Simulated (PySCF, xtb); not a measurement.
Ga2(mu-NMe2)2(H)4 (C4H16Ga2N2), SMILES C[N]([GaH2])C.[GaH2][N](C)C (of the two monomers; the molecule is their bridged dimer), neutral, multiplicity 1.

GFN2-xTB in xtb at its own geometry gives an orbital gap of 6.46 eV and a dipole moment of 0.53 D.

Geometry: r2SCAN-D4/def2-SVP. The isomer is the one that the SMILES or the coordinates give; other isomers of the formula were not compared.

Task: What does PySCF with PBE/def2-SVP give? (An estimate is asked for; the answer gives what the named calculation found.)

Result: gap 5.32 eV (levels -5.89 and -0.57 eV), dipole 0.58 D.
